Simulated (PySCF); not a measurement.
Static polarisabilities and like-pair C6 coefficients by linear response at PBE0/def2-SVPD (PySCF, frozen core in the response, non-relativistic, gas phase), PBE0-D3(BJ)/def2-SVP geometries, one conformer each; atomic units unless stated.

```tsv
label	species	α	C6
P	`O=S1(=O)CC=C(F)C1`	70.3	2233
Q	`FC(F)(F)SC(F)(F)F`	51.0	1372
R	`FP(F)P([SiH3])[SiH3]`	112.4	4092
S	`C[C@H]1CN[SiH2]N1`	77.0	2433
```

**Question.** Estimate the unlike-pair coefficients by the rule C6(AB) = 2·C6(AA)·C6(BB) / [C6(AA)·αB/αA + C6(BB)·αA/αB], and compare with the geometric mean.

**Answer.** 
| pair | combination rule | geometric mean | ratio |
| --- | --- | --- | --- |
| PQ | 1745 | 1750 | 0.997 |
| PR | 2981 | 3023 | 0.986 |
| PS | 2328 | 2331 | 0.999 |
| QR | 2301 | 2369 | 0.971 |
| QS | 1813 | 1827 | 0.992 |
| RS | 3133 | 3155 | 0.993 |

The rule is exact for one-pole polarisabilities and never exceeds the geometric mean; the two meet where both partners have the same effective excitation energy. These unlike-pair values are estimates, not computed integrals.

Cost: 4 timed runs behind this (TDDFT PBE0/def2-SVPD; inputs of 9 to 16 atoms) took 27 to 68 s of wall time each, on one thread of Arm Neoverse V1 (where recorded). Some hosts were shared with other jobs.
